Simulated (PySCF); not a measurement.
Compound: C8H7PS.
Geometry (PBE0-D3(BJ)/def2-SVP, Å), atoms numbered from 1 in this order:
```xyz
17
C8H7PS angstrom
C      4.9043   -0.3264   -0.5901
C      3.7399   -0.3774   -0.2444
C      2.3892   -0.4399    0.1581
P      1.7614   -1.4616    1.4061
C      0.1107   -0.8883    1.1959
C     -0.1375    0.0640    0.2359
C     -1.4335    0.6883   -0.1142
C     -2.4565    0.9665    0.9594
C     -2.7087   -0.1136   -0.0370
S      1.2463    0.5721   -0.6472
H      5.9344   -0.2882   -0.8920
H     -0.7011   -1.2812    1.8152
H     -1.3746    1.4213   -0.9238
H     -2.1884    0.6808    1.9801
H     -3.0269    1.8958    0.8843
H     -3.4573    0.0529   -0.8157
H     -2.6180   -1.1536    0.2880
```

Linear response at CAM-B3LYP/def2-SVPD (PySCF, frozen core in the response, non-relativistic).

Static isotropic polarisability: 140.97 au (20.89 Å³), principal values 86.9, 128.8, 207.2 au.

Question: What is the polarisability at 1064 nm and at the sodium D line?

Answer: 143.60 au at 1064 nm (+1.9 %), 150.73 au at 589.3 nm (+6.9 %). The rise at 589.3 nm is 3.71 times that at 1064 nm; a pure ω² law gives 3.26. The lowest singlet lies at 305 nm, shorter than both wavelengths.

Question: What is the isotropic C6 coefficient between two such molecules, C6 = (3/π)∫α(iω)² dω?

Answer: 6486 au (Eh·bohr⁶) by a ten-point quadrature over imaginary frequencies, which is 3880 eV·Å⁶ or 374 J·nm⁶/mol.

Question: Which effective excitation energy ω̄ makes London's formula C6 = (3/4)α²ω̄ exact here?

Answer: ω̄ = 4·C6/(3α²) = 0.435 Eh = 11.8 eV. A one-pole form α(ω) = α/(1 − ω²/ω̄²) fitted to the 1064 nm value gives 8.6 eV. London's choice of the ionisation energy (7.98 eV, ΔSCF at the same level) gives C6 = 4370 au, 33 % too low.

Question: What molar refraction at the D line follows from R = (4π/3)·N_A·α′, with α′ the polarisability volume?

Answer: α′ = 22.34 Å³ gives R = 56.34 cm³/mol, for isolated, non-vibrating species.

Question: What n − 1 at the D line would an ideal gas of it have at 273.15 K and 1 atm (2.6868 × 10¹⁹ cm⁻³), by n − 1 = 2π·N·α′?

Answer: 37.71 × 10⁻⁴, a formal value whether or not that pressure can be reached.

Question: How many electrons N does the Slater–Kirkwood formula C6 = (3/4)·√N·α^(3/2) need to give this C6?

Answer: N = (4·C6/3)²/α³ = 26.7; the species has 86 electrons in all.

Time: 5.2 min of wall time; peak memory 1.4 GiB. Hardware: Arm Neoverse V2, one thread, shared host with 96 logical CPUs at a one-minute load of 38. This is the whole response run at CAM-B3LYP/def2-SVPD, SCF included.

One conformer stands for the species.
